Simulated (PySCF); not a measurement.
## `C#CC#CCCC#C`, C8H6

Molfile (atoms numbered from 1):
```
C8H6
     RDKit          3D

 14 13  0  0  0  0  0  0  0  0999 V2000
    4.6270   -0.2338    0.2834 C   0  0  0  0  0  0  0  0  0  0  0  0
    3.4308   -0.1180    0.3585 C   0  0  0  0  0  0  0  0  0  0  0  0
    2.0804    0.0123    0.4401 C   0  0  0  0  0  0  0  0  0  0  0  0
    0.8840    0.1368    0.5366 C   0  0  0  0  0  0  0  0  0  0  0  0
   -0.5517    0.2687    0.6077 C   0  0  0  0  0  0  0  0  0  0  0  0
   -1.2170   -0.1788   -0.7078 C   0  0  0  0  0  0  0  0  0  0  0  0
   -2.6554   -0.0387   -0.6222 C   0  0  0  0  0  0  0  0  0  0  0  0
   -3.8391    0.0923   -0.5072 C   0  0  0  0  0  0  0  0  0  0  0  0
    5.6684   -0.3333    0.2219 H   0  0  0  0  0  0  0  0  0  0  0  0
   -0.9313   -0.3406    1.4344 H   0  0  0  0  0  0  0  0  0  0  0  0
   -0.8094    1.3133    0.8104 H   0  0  0  0  0  0  0  0  0  0  0  0
   -0.8423    0.4298   -1.5362 H   0  0  0  0  0  0  0  0  0  0  0  0
   -0.9655   -1.2240   -0.9112 H   0  0  0  0  0  0  0  0  0  0  0  0
   -4.8795    0.1986   -0.4305 H   0  0  0  0  0  0  0  0  0  0  0  0
  1  2  3  0
  2  3  1  0
  3  4  3  0
  4  5  1  0
  5  6  1  0
  6  7  1  0
  7  8  3  0
  1  9  1  0
  5 10  1  0
  5 11  1  0
  6 12  1  0
  6 13  1  0
  8 14  1  0
M  END
```

Level of theory: GIAO B3LYP/pcSseg-1 magnetisability, rotational g tensor and spin-rotation constants, non-relativistic, gas phase in PySCF 2.14.0. Geometry: GFN2-xTB.

Task: Give the nuclear spin-rotation constants along the inertial axes (H = +C I·J) beside the isotropic shieldings.

Result: Rotational constants 19.8926, 0.6245, 0.6101 GHz. A star marks the isotopologue with that one atom substituted, in its own axes.
```
atom  isotope  Caa (kHz)  Cbb (kHz)  Ccc (kHz)  mean (kHz)  σ (ppm)
  H9       1H      0.018     -0.070     -0.072      -0.041     30.7
 H10       1H     -2.107     -0.038     -0.010      -0.718     29.2
 H11       1H     -2.107     -0.038     -0.010      -0.719     29.2
 H12       1H     -2.115     -0.038     -0.011      -0.721     29.3
 H13       1H     -2.116     -0.038     -0.010      -0.722     29.3
 H14       1H      0.123     -0.069     -0.071      -0.005     30.5
  C1     13C*      0.633      0.196      0.199       0.343    112.8
  C2     13C*      0.227      0.208      0.212       0.215    109.5
  C3     13C*      1.095      0.198      0.199       0.498    109.1
  C4     13C*     -0.065      0.221      0.231       0.129    103.0
  C5     13C*      2.812      0.098      0.106       1.006    157.7
  C6     13C*      2.874      0.096      0.103       1.025    158.9
  C7     13C*      0.132      0.225      0.237       0.198     95.8
  C8     13C*      1.196      0.196      0.197       0.530    107.7
```
For the geometry as given, no vibrational averaging.

Task: How do the rotational constants and the g tensor change when H9, H10, H11, H12, H13, H14 are replaced by deuterium?

Result: Constants 14.3868, 0.5782, 0.5637 GHz; g 0.0134, -0.0015, -0.0017, against 0.0185, -0.0016, -0.0018 before.

Run time: the PySCF run behind this (14 atoms in its input) took 51 s (wall time) on one thread of Arm Neoverse N1, with a peak memory of 0.76 GiB. The host was shared with other jobs.
